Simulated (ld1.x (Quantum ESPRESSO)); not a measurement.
**americium: PAW pseudisation with PBE, scalar-relativistic reference atom.**

ld1.x (Quantum ESPRESSO) 7.5 input, shortened:

```
&input
   title='Am', zed=95., rel=1, dft='PBE', iswitch=3,
   config='[Rn] 5f7 6d0 7s2 7p0'
 /
 &inputp
   pseudotype=3, lpaw=.true., tm=.true., lloc=-1, rcloc=1.75,
   nlcc=.true., new_core_ps=.true., rcore=1.40,
   which_augfun='PSQ', rmatch_augfun=0.95
 /
8
6S  1  0   2.00   0.00  2.40  2.60  0.0
7S  2  0   2.00   0.00  2.40  2.60  0.0
6P  2  1   6.00   0.00  2.40  2.55  0.0
7P  3  1   0.00   0.00  2.40  2.55  0.0
6D  3  2   0.00   0.00  2.10  2.60  0.0
6D  3  2   0.00   0.45  2.10  2.60  0.0
5F  4  3   7.00   0.00  1.10  1.40  0.0
5F  4  3   0.00   0.30  1.10  1.40  0.0
 &test
   configts(1)='5f7 6s2 6p6 6d0 7s2 7p0'
 /
```

Problem. Is the overlap operator S = 1 + Σ q|β⟩⟨β| positive definite (Bessel basis up to 400 Ry)?

Solution. No: its lowest eigenvalue is -0.028, in the p channel, so the generalised eigenproblem breaks down once the basis is large enough.

Its largest configuration-test error is -14 meV (5f7 6s2 6p6 6d0 7s0 7p0). Test run stopped at test 3 of 7 (negative rho).

The ghost test of this file was not conclusive. Its overlap operator is not positive definite in a basis up to 400 Ry (lowest eigenvalue p -0.03), so the file is unfit for use: the generalised eigenproblem breaks down once the basis is large enough, and its test numbers describe a broken file.

The run behind this took 4.2 s of wall time on one thread (processor not recorded).
